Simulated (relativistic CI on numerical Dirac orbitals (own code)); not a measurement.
Lr LXXXV: computed level list

Method of calculation: Dirac-Coulomb-Breit CI, separate exchange-only KLI orbitals for each configuration, model QED (radiative potential, 1s self-energy scaled to tabulated hydrogen-like ionisation energies), unscaled Slater integrals (own radial code, finite nucleus).

Configuration list (outside the closed core [Ne]): 3s2 3p6 3d, 3s2 3p5 3d2, 3s 3p6 3d2, 3s2 3p6 4s, 3s2 3p6 4p, 3s2 3p6 4d, 3s2 3p5 3d 4s, 3s2 3p6 4f, 3s2 3p5 3d 4p, 3p6 3d3, 3p5 3d4, 3p5 3d3 4s. Double excitations out of closed p, d and f shells are left out; levels of such configurations are missing from the list, as are those of other unlisted configurations, and high levels can miss mixing partners. These lack a partner that the ground configuration has and come out too high: 3s2 3p5 3d 4p.

The lowest level is 3s2 3p6 3d 2D_3/2, with 100 % of that term; Hund's rules for 3s2 3p6 3d give 2D with J = 3/2, in agreement.

```csv
No.,Configuration,Term,J,E (eV),%,Next component (%),Lifetime (s)
1,3s2 3p6 3d,2D,3/2,0.00,100,,
2,3s2 3p6 3d,2D,5/2,357.54,100,,3.98e-09
3,3s2 3p5 3d2,4D°,3/2,394.38,33,27 4F°,1.28e-10
4,3s2 3p5 3d2,4D°,1/2,402.35,74,23 2P°,1.82e-11
5,3s2 3p5 3d2,4F°,5/2,404.96,31,24 2D°,3.64e-11
6,3s2 3p5 3d2,2G°,7/2,405.95,36,28 2F°,6.81e-05
7,3s2 3p5 3d2,2P°,3/2,446.41,37,18 4P°,7.60e-11
8,3s2 3p5 3d2,4D°,5/2,741.70,48,23 2F°,1.05e-09
9,3s2 3p5 3d2,4G°,9/2,746.08,69,21 2G°,2.82e-09
10,3s2 3p5 3d2,4F°,7/2,752.96,49,24 4D°,3.60e-11
11,3s2 3p5 3d2,4D°,3/2,760.46,49,32 2D°,9.36e-12
12,3s2 3p5 3d2,2H°,11/2,761.62,77,23 4G°,7.39e-06
13,3s2 3p5 3d2,4P°,5/2,762.20,40,29 2F°,2.77e-11
14,3s2 3p5 3d2,2G°,7/2,765.24,42,30 2F°,1.78e-10
15,3s2 3p5 3d2,2S°,1/2,777.43,37,28 4P°,1.71e-10
16,3s2 3p5 3d2,2G°,7/2,783.17,35,35 2F°,7.43e-11
17,3s2 3p5 3d2,4D°,5/2,786.31,51,38 2D°,6.48e-11
18,3s2 3p5 3d2,2G°,9/2,789.59,65,21 2H°,1.24e-07
19,3s2 3p5 3d2,4S°,3/2,792.98,39,29 2D°,6.94e-11
20,3s2 3p5 3d2,2D°,3/2,821.06,48,22 4F°,1.94e-13
21,3s2 3p5 3d2,2F°,5/2,828.52,80,12 2D°,1.73e-13
22,3s2 3p5 3d2,2P°,1/2,837.09,74,21 4D°,1.62e-13
23,3s2 3p5 3d2,4G°,11/2,1101.44,77,23 2H°,2.12e-09
24,3s2 3p5 3d2,2D°,5/2,1115.93,53,19 2F°,9.70e-11
25,3s2 3p5 3d2,4F°,9/2,1118.27,52,41 2G°,2.00e-09
26,3s2 3p5 3d2,2F°,7/2,1124.75,51,41 4D°,1.60e-12
27,3s2 3p5 3d2,2P°,1/2,1136.86,60,26 2S°,2.36e-10
28,3s2 3p5 3d2,2F°,7/2,1157.64,48,32 4D°,5.26e-13
29,3s2 3p5 3d2,2P°,3/2,1173.21,50,27 2D°,4.72e-12
30,3s2 3p5 3d2,2D°,5/2,1188.65,59,16 2F°,1.46e-13
31,3s2 3p5 3d2,2P°,3/2,1191.18,62,13 2D°,1.88e-13
32,3s2 3p5 3d2,4G°,5/2,2217.20,49,39 2F°,6.39e-14
33,3s2 3p5 3d2,2P°,1/2,2286.60,53,34 4D°,1.95e-14
34,3s2 3p5 3d2,2D°,3/2,2290.93,48,28 4F°,9.81e-15
35,3s2 3p5 3d2,4G°,7/2,2563.76,50,22 2G°,3.89e-12
36,3s2 3p5 3d2,2D°,5/2,2567.57,25,23 4F°,4.18e-13
37,3s2 3p5 3d2,4D°,3/2,2577.17,40,26 2D°,1.12e-12
38,3s2 3p5 3d2,4P°,1/2,2582.52,49,28 4D°,1.78e-11
39,3s2 3p5 3d2,2H°,9/2,2584.31,56,31 2G°,1.78e-11
40,3s 3p6 3d2,4F,3/2,2599.26,72,25 2D,9.10e-15
41,3s 3p6 3d2,4F,5/2,2614.69,35,33 2F,9.00e-15
42,3s2 3p5 3d2,2D°,5/2,2628.11,33,26 4D°,1.53e-14
43,3s2 3p5 3d2,2F°,7/2,2634.30,53,29 2G°,1.61e-14
44,3s2 3p5 3d2,2P°,3/2,2644.19,39,22 4D°,1.48e-14
45,3s 3p6 3d2,4P,1/2,2648.37,46,36 2S,9.04e-15
46,3s2 3p5 3d2,4D°,7/2,2924.41,41,28 2F°,8.47e-12
47,3s2 3p5 3d2,2G°,9/2,2935.39,41,23 4G°,1.74e-11
48,3s2 3p5 3d2,2P°,3/2,2942.15,30,28 2D°,1.58e-11
49,3s2 3p5 3d2,2F°,5/2,2948.37,39,31 2D°,1.66e-11
50,3s 3p6 3d2,4F,7/2,2951.11,84,11 2F,9.07e-15
51,3s 3p6 3d2,4F,5/2,2956.37,56,24 4P,9.13e-15
52,3s 3p6 3d2,4P,3/2,2967.64,83,9 2D,9.12e-15
53,3s 3p6 3d2,2G,9/2,2975.69,75,25 4F,9.04e-15
54,3s 3p6 3d2,2F,5/2,2981.81,56,28 4P,9.09e-15
55,3s2 3p5 3d2,2P°,1/2,2983.79,72,20 4D°,7.67e-12
56,3s 3p6 3d2,2G,7/2,2989.78,75,25 2F,9.16e-15
57,3s 3p6 3d2,2P,3/2,2994.91,54,22 2D,9.11e-15
58,3s 3p6 3d2,2P,1/2,3003.97,68,31 4P,9.11e-15
59,3s 3p6 3d2,4F,9/2,3308.67,75,25 2G,9.11e-15
60,3s 3p6 3d2,2D,5/2,3330.97,50,43 4P,9.13e-15
61,3s 3p6 3d2,2F,7/2,3341.87,63,21 2G,9.21e-15
62,3s 3p6 3d2,2D,3/2,3350.34,45,43 2P,9.19e-15
63,3s 3p6 3d2,2S,1/2,3376.62,63,22 4P,9.15e-15
64,3s2 3p6 4s,2S,1/2,4460.14,100,,1.60e-12
65,3s2 3p6 4p,2P°,1/2,4609.34,100,,1.03e-14
66,3s2 3p5 3d 4s,4P°,1/2,4834.05,79,20 2P°,2.50e-14
67,3s2 3p5 3d 4s,4P°,3/2,4852.28,51,30 4D°,8.17e-14
68,3s2 3p5 3d 4s,2F°,7/2,4853.90,52,41 4F°,1.92e-12
69,3s2 3p5 3d 4s,2P°,1/2,4856.29,56,36 4D°,7.13e-15
70,3s2 3p5 3d 4s,2F°,5/2,4856.69,40,38 4F°,1.20e-14
```

Energies count from the lowest computed level; ° marks odd parity; lifetimes are radiative, by E1, M1, E2, M2, E3 decay to levels of this space only.

The mean weight of the leading LS term, summed over parents, in these 70 levels is 56 %, and that of the leading jj configuration (from the same eigenvectors) 100 %, so jj coupling describes them better and the LS labels are nominal.

At this charge energies of transitions that change n are usually good to better than 1 %, and those within a shell (Δn = 0) to a few per cent.

LS names give the leading component of a level, which can be under half, so a name can repeat, a term be missing and a line seem to break the LS rules.

Time and hardware: the run behind this took 0.92 s on one thread of Arm Neoverse N1. The host was shared with other jobs, which can slow a run.
